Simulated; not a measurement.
Values are calculated unless marked as measured or tabulated.
The tin ion Sn30+, configuration [Ar] 3d1.5 4s0.5 (fractional occupations, a model configuration).

Code: a radial shooting solver on a logarithmic mesh with Libxc functionals. Model: Dirac Kohn-Sham, LDA (Slater exchange, Perdew-Wang correlation), spin-unpolarised, spherical densities, point nucleus; open shells fill j = l - 1/2 first.

Energy parts (Ry):
part                        energy
total                 -11071.61728
kinetic                11724.77833
electron-nucleus      -24651.01615
Hartree                 2075.05142
exchange-correlation    -220.43087

Orbitals (lengths in bohr, moments of r in powers of bohr):
orbital  occ.  eigenvalue (Ry)     <r^2>
1s1/2       2        -2235.659  0.001145
2s1/2       2        -426.4321   0.01823
2p1/2       2        -406.2235   0.01352
2p3/2       4        -389.0864   0.01477
3s1/2       2        -150.9781    0.1117
3p1/2       2        -143.3995    0.1038
3p3/2       4        -139.5079    0.1097
3d3/2     1.5        -127.6148   0.08536
3d5/2       0        -126.7283   0.08690
4s1/2     0.5        -75.36723    0.4167
4p1/2       0        -72.21256    0.4133
4p3/2       0        -70.84946    0.4296
5s1/2       0        -45.15272     1.128

The highest occupied level is 4s1/2 at -1025.4 eV. The configuration is held as typed, so some empty levels lie below it. The density falls to 0.001 e/bohr^3 at r = 1.20 bohr.

Cost: the calculation behind this took 0.09 s of wall time on one thread (processor not recorded).
